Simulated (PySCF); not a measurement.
**Steps of a relaxation of [Gd(C4H4)H2]−**

[Gd(C4H4)H2]− (singlet in the valence; each metal's 4f electrons, 7 of them, lie in its core potential, out of spins and levels; a saddle point, relaxed within its symmetry). PySCF 2.14.0, RKS TPSS, Gd lcecp-1-SVP with ECP53, C def2-SVP, H def2-SVP; non-relativistic Hamiltonian with scalar-relativistic core potentials where named; density fitting; no spin-orbit coupling. Origin of the start: template. Columns: position (Å) and force (eV/Å). Energies are counted from the last step; some of the 10 steps are shown. Forces carry noise of the integration grid, about 0.01 to 0.03 eV/Å.

Run from Python with OMP_NUM_THREADS=2. Where DIIS fails, smearing, a level shift and second-order steps follow.
It took 63 s on 2 threads of Arm Neoverse V2 (shared host), from the converged density of the start.

```xyz
11
step 0  E = 0.151 eV
Gd    0.0000    0.0000   -0.5709     0.00    0.00   -0.13
C     0.7283    0.7283    1.8082     0.30   -0.02   -0.28
C    -0.7283    0.7283    1.8082    -0.30   -0.02   -0.28
C    -0.7283   -0.7283    1.8082    -0.30    0.02   -0.28
C     0.7283   -0.7283    1.8082     0.30    0.02   -0.28
H     1.4991    1.4991    1.8582     0.13    0.10    0.15
H    -1.4991    1.4991    1.8582    -0.13    0.10    0.15
H    -1.4991   -1.4991    1.8582    -0.13   -0.10    0.15
H     1.4991   -1.4991    1.8582     0.13   -0.10    0.15
H     1.6499    0.0000   -2.0450     0.07    0.00    0.32
H    -1.6499    0.0000   -2.0450    -0.07    0.00    0.32
```

```xyz
11
step 3  E = 0.011 eV
Gd    0.0000    0.0000   -0.6241     0.00    0.00   -0.21
C     0.7359    0.7290    1.7156    -0.09    0.03    0.08
C    -0.7359    0.7290    1.7156     0.09    0.03    0.08
C    -0.7359   -0.7290    1.7156     0.09   -0.03    0.08
C     0.7359   -0.7290    1.7156    -0.09   -0.03    0.08
H     1.5095    1.4929    1.8705    -0.07   -0.06   -0.06
H    -1.5095    1.4929    1.8705     0.07   -0.06   -0.06
H    -1.5095   -1.4929    1.8705     0.07    0.06   -0.06
H     1.5095   -1.4929    1.8705    -0.07    0.06   -0.06
H     1.8064    0.0000   -1.8580     0.03    0.00    0.06
H    -1.8064    0.0000   -1.8580    -0.03    0.00    0.06
```

```xyz
11
step 6  E = 0.000 eV
Gd    0.0000    0.0000   -0.6330     0.00    0.00    0.06
C     0.7330    0.7288    1.7105     0.02   -0.01   -0.01
C    -0.7330    0.7288    1.7105    -0.02   -0.01   -0.01
C    -0.7330   -0.7288    1.7105    -0.02    0.01   -0.01
C     0.7330   -0.7288    1.7105     0.02    0.01   -0.01
H     1.5058    1.4930    1.8422     0.02    0.02   -0.01
H    -1.5058    1.4930    1.8422    -0.02    0.02   -0.01
H    -1.5058   -1.4930    1.8422    -0.02   -0.02   -0.01
H     1.5058   -1.4930    1.8422     0.02   -0.02   -0.01
H     1.8587    0.0000   -1.7867    -0.01    0.00    0.00
H    -1.8587    0.0000   -1.7867     0.01    0.00    0.00
```

**Question.** Where does the relaxation end?

**Answer.** It converges at step 9 in C2v:
```xyz
11
step 9  E = 0
Gd    0.0000    0.0000   -0.6269
C     0.7338    0.7288    1.7126
C    -0.7338    0.7288    1.7126
C    -0.7338   -0.7288    1.7126
C     0.7338   -0.7288    1.7126
H     1.5083    1.4940    1.8352
H    -1.5083    1.4940    1.8352
H    -1.5083   -1.4940    1.8352
H     1.5083   -1.4940    1.8352
H     1.8566    0.0000   -1.7799
H    -1.8566    0.0000   -1.7799
```

**Question.** How did the contacts change?

**Answer.** 
```csv
contact,start (Å),end (Å)
Gd1–C2 (C4H4),2.592,2.558
Gd1–H10 (H),2.212,2.186
Gd1–H11 (H),2.212,2.186
```


An lcecp potential fixes the number of 4f electrons, so in runs with it no electron can move into or out of that shell.
